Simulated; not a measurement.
`O=C(S)[NH][GeH3]` + `[CH3][AlH][SH]` → `[CH3][AlH][S][GeH3]` + `NC(=O)S`  (ligand exchange at a Ge–N bond)

Computed with an electronic-structure code on PBE0-D4/def2-TZVP structures; ΔE is electronic, products minus reactants. CCSD(T)/CBS adds triple-zeta CCSD(T) − MP2 to the extrapolated MP2 energy (def2 sets, frozen cores). This one scheme is used for every species. For Ge outer-core shells are correlated without core-valence functions, which leaves a few kJ/mol of doubt a bond. Scalar relativity is left out up to krypton. One conformer a species, not always the lowest.

| species | HF/def2-TZVPP energy (Eh) |
| --- | --- |
| `O=C(S)[NH][GeH3]` | -2643.09807 |
| `[CH3][AlH][SH]` | -680.31295 |
| `[CH3][AlH][S][GeH3]` | -2756.86173 |
| `NC(=O)S` | -566.55690 |

Question: Work out ΔE.

Answer: ΔE = (-2756.86173) + (-566.55690) − (-2643.09807) − (-680.31295) = -0.00761 Eh = -20.0 kJ/mol. CCSD(T)/CBS gives -22.5 kJ/mol.

Largest T1 diagnostic among the species: 0.015.

Leaving LDA and LC-ωPBE aside and taking each functional with its dispersion term where it has one, the values, not all of them listed here, spread over 11.0 kJ/mol, from HSE06-D4 to CAM-B3LYP-D4. At CCSD(T), def2-SVP lies +12.7 kJ/mol from the extrapolated value and def2-TZVPP +4.3 kJ/mol.

Wall times of runs on species here (7 to 11 atoms): PBE0-D4/def2-TZVPP single point (4 runs), 2.1 to 4.1 s each; PBE0-D4/def2-TZVP vibrational analysis (4 runs), 62 s to 3.6 min each. They ran on 2 to 4 threads of Arm Neoverse V1 or Arm Neoverse V2 (where recorded). Some hosts were shared, so the times are rough. The program was a development build.
